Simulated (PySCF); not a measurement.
These compounds are isomers of formula C7H6F2.

A. SMILES C=C(F)C(=C)C#CCF
B. SMILES C(=C(/C#CC(=C)C)F)/F
C. `C1=C(C(F)F)C=CC=C1`
D. `C(#C/C(=C\F)F)C1CC1`
E. SMILES C(=CC(CC#C)=C)(F)F

Spectrum 1. ¹³C{¹H} NMR (computed): δ 158.9 (CH), 148.1 (C), 120.5 (C), 68.0 (C), 12.7 (CH2), 3.2 (CH).

Spectrum 2. ¹³C{¹H} NMR (computed): δ 169.6 (C), 140.9 (C), 124.0 (CH2), 91.1 (CH), 84.7 (C), 80.6 (CH), 26.0 (CH2).

Spectrum 3. ¹³C{¹H} NMR (computed): δ 160.4 (CH), 147.6 (C), 133.3 (C), 132.0 (CH2), 115.3 (C), 84.6 (C), 25.7 (CH3).

Spectrum 4. ¹³C{¹H} NMR (computed): δ 142.4 (C), 136.5 (CH), 134.2 (CH), 133.0 (CH), 122.8 (CH).

Spectrum 5. ¹³C{¹H} NMR (computed): δ 171.5 (C), 129.7 (CH2), 129.2 (C), 103.0 (CH2), 95.7 (C), 95.2 (C), 74.0 (CH2).

Fast rotation and ring inversion assumed for equivalent nuclei, one computed conformer, non-relativistic, no solvent. GIAO PBE0/pcSseg-1 shieldings; GFN2-xTB geometry; PySCF 2.14.

δ = σ(ref) − σ, references computed at the same level: ¹³C vs TMS. Splittings of carbon signals by F and P are missing where no couplings were computed. Shifts are as computed. Against solution values, carbons near 30 ppm lie about +3 ppm off and those near 130 ppm about +5 ppm. Of 1309 compounds with measured shifts, 239 miss one by over three times the rms of a fit or turn the order of signals round; such compounds aren't used in these exercises.

Problem. Which spectrum belongs to which compound?

Solution. 1–D, 2–E, 3–B, 4–C, 5–A.

- Spectrum 1 (D): 6 ¹³C signals; δC 158.9 is an alkene CH; δC 148.1 is a fully substituted alkene carbon.
- Spectrum 2 (E): 7 ¹³C signals; δC 140.9 is a fully substituted alkene carbon; δC 124.0 is a terminal =CH2 carbon.
- Spectrum 3 (B): 7 ¹³C signals; δC 160.4 is an alkene CH; δC 147.6 is a fully substituted alkene carbon.
- Spectrum 4 (C): 5 ¹³C signals; δC 136.5 is an aromatic CH; δC 134.2 is an aromatic CH.
- Spectrum 5 (A): 7 ¹³C signals; δC 129.7 is a terminal =CH2 carbon; δC 129.2 is a fully substituted alkene carbon.

Run times: 5 timed runs behind this (PBE0/pcSseg-1 NMR shielding; inputs of 15 atoms) needed 25 to 56 s of wall time each (median 46 s), on one thread of Arm Neoverse N1 or Arm Neoverse V1 (where recorded). Some hosts were shared with other jobs, which can slow a run.
